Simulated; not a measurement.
Valence configurations of Md IV (all share [Rn]). Calculated with a radial shooting solver on a logarithmic mesh with Libxc functionals: Dirac Kohn-Sham, LDA (Slater exchange, Perdew-Wang correlation), spin-unpolarised, spherical densities, finite nucleus; open shells fill j = l - 1/2 first; Fermi nuclear charge, rms radius 5.89 fm (estimated from 0.836 A^(1/3) + 0.57 fm). Energies are relative to 5f12; eigenvalues in eV.

valence,E (eV),e(5f5/2),e(5f7/2),e(6d3/2),e(7p1/2),e(7p3/2)
5f12,0.000,-36.896,-34.622,-,-,-
5f11.5 7s0.5,5.356,-40.347,-38.019,-,-,-
5f11 6d1,11.524,-41.658,-39.283,-26.254,-,-
5f11 6d0.5 7s0.5,11.643,-42.767,-40.388,-27.038,-,-
5f11 7s1,11.856,-43.888,-41.504,-,-,-
5f10.5 7s0.5 7p1,25.697,-48.472,-46.031,-,-22.731,-
5f10 6d2,26.134,-46.559,-44.081,-27.856,-,-
5f10 7s0.5 7p1.5,38.125,-52.626,-50.128,-,-23.699,-
5f10 7p2,41.301,-53.089,-50.590,-,-23.928,-
5f8.5 7s0.5 7p3,89.067,-66.273,-63.603,-,-26.821,-22.873

NIST lists [Rn] 5f12 as the ground configuration; this level of theory agrees among the configurations tried. The energies are those of spherical spin-averaged densities, not of single terms.

Time and hardware: 10 timed runs behind this needed 0.21 to 0.23 s of wall time each (median 0.22 s), on one thread (processor not recorded).
